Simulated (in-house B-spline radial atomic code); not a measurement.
# RPA and G0W0 on HSE06: Fl IV (Fl3+)

Configuration [Rn] 5f14 6d10 7s1, highest spin, mean-field start HSE06. Computed with a B-spline radial code for spherical atoms: all electrons, scalar-relativistic (spin-free one-electron X2C), finite nucleus, each spin shell either full or empty, empty states to l = 9 with an (l + 1/2)⁻⁴ tail; G0W0 by contour deformation at full frequency.

The configuration is carried over from the isoelectronic series.

Without the two-electron picture change, the correlation of inner shells comes somewhat too large for so heavy an element.

RPA overbinds a lone outer s electron by self-correlation, and G0W0 tends to as well.

Command:
```bash
python run_gw.py task.json out
```
Settings (radii: box in bohr, nucleus in fm):
```
Z                        114
electrons                111
configuration            [Rn] 5f14 6d10 7s1
hamiltonian              x2c
method                   hse06
lmax                     9
rms_radius               6.10357
spin_polarised           True
box_radius               14.14
intervals                67
```

Run time, properties included: 25 s on 1 thread of Arm Neoverse N1, on a shared host.

Energies (hartree):

| term | value |
| --- | --- |
| mean-field total | -49360.07897 |
| Hartree-Fock functional on these orbitals | -49344.53642 |
| direct second order | -12.268 |
| second-order exchange | 2.942 |
| SOSEX correction | 2.7966 |

Task: What is the RPA correlation energy, and what remains with SOSEX?

Result: RPA gives -10.884 hartree (-2.67 eV per electron); RPA + SOSEX gives -8.0876, and the second-order doubles -9.3264 hartree (no singles). SOSEX takes back 26 % of the RPA value.

Quasi-particle levels (eV):

```json
{"level": "7s up", "occupied": "yes", "mean field": "-41.81", "Σx - vxc": "-3.20", "Σc": "?", "QP weight": "?", "G0W0": "?"}
{"level": "7s down", "occupied": "no", "mean field": "-39.04", "Σx - vxc": "6.06", "Σc": "-2.77", "QP weight": "0.950", "G0W0": "-35.75"}
```

G0W0 = mean field + (Σx - vxc) + Σc, with Σc (partial-wave tail included) taken at the quasi-particle energy. Only the outer levels were computed. Levels of low weight are left out.

Task: Where does G0W0 put 7s up?

Result: At -46.43 eV, with Σc = -1.42 eV and a quasi-particle weight of 0.909.
